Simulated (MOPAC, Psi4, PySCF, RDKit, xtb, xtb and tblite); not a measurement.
Two geometries of C5H14OSi, SMILES CC(C)CCO[SiH3], relaxed at GFN2-xTB with one dihedral held; other torsions can differ between them too.

Structure A

```
21

C     -1.5820     0.6576     1.3272
C     -1.4713    -0.0356    -0.0298
C     -2.2661     0.7172    -1.0935
C     -0.0039    -0.2550    -0.4291
C      0.6967     0.9706    -1.0112
O      2.0705     0.7630    -1.1607
Si     2.8895    -0.2971    -2.0653
H     -1.0700     0.0822     2.0944
H     -2.6261     0.7592     1.6145
H     -1.1422     1.6516     1.2912
H     -1.9177    -1.0323     0.0767
H     -2.1451     0.2482    -2.0672
H     -1.9422     1.7524    -1.1615
H     -3.3242     0.7093    -0.8407
H      0.5632    -0.5862     0.4428
H      0.0517    -1.0492    -1.1785
H      0.5871     1.8293    -0.3398
H      0.2644     1.2293    -1.9841
H      2.4867    -0.2215    -3.4746
H      4.2382     0.1863    -1.8217
H      2.6963    -1.6839    -1.6267
```

Structure B

```
21

C     -1.1216    -1.2051    -2.4952
C     -0.0463    -0.2220    -2.0392
C     -0.3198     1.1666    -2.6133
C      0.0449    -0.1372    -0.5117
C      0.3835    -1.4629     0.1665
O      1.5711    -2.0311    -0.2969
Si     3.0926    -1.4872    -0.2392
H     -0.8638    -2.2225    -2.2153
H     -1.2236    -1.1702    -3.5776
H     -2.0836    -0.9526    -2.0523
H      0.9204    -0.5723    -2.4166
H      0.4480     1.8716    -2.3020
H     -1.2841     1.5355    -2.2691
H     -0.3335     1.1342    -3.7001
H      0.8171     0.5880    -0.2446
H     -0.9071     0.2152    -0.1072
H     -0.4070    -2.1987    -0.0110
H      0.4570    -1.2984     1.2500
H      3.4911    -1.1599     1.1345
H      3.7709    -2.6512    -0.7843
H      3.3016    -0.2822    -1.0511
```

Problem. Which is lower in energy at the level PBE0-D3(BJ)/def2-SVP // GFN2-xTB in Psi4, and by how much?

Solution. B is lower, by 2.33 kcal/mol (dihedral C1–C2–C4–C5: -80° in A, 60° in B).

E(B) − E(A) in kcal/mol at the other levels, on the same two geometries: GFN2-xTB (xtb and tblite) -1.33; MMFF94 // GFN2-xTB (RDKit) -0.86; PBE0/def2-SVP // GFN2-xTB (Psi4) -2.04; PBE/def2-SVP // GFN2-xTB (Psi4) -2.00; PBE-D3(BJ)/def2-SVP // GFN2-xTB (Psi4) -2.29; UFF // GFN2-xTB (RDKit) -1.87; AM1, restricted, heats of formation // GFN2-xTB (MOPAC) -0.30; PM7, restricted, heats of formation // GFN2-xTB (MOPAC) 0.27; GFN1-xTB // GFN2-xTB (xtb) -0.91; restricted B3LYP/6-31G*, spherical d, density fitting // GFN2-xTB (PySCF) -1.67; restricted B3LYP/3-21G, density fitting // GFN2-xTB (PySCF) -2.20; restricted B3LYP/LANL2DZ, with its core potentials past Ne // GFN2-xTB (PySCF) -1.53.
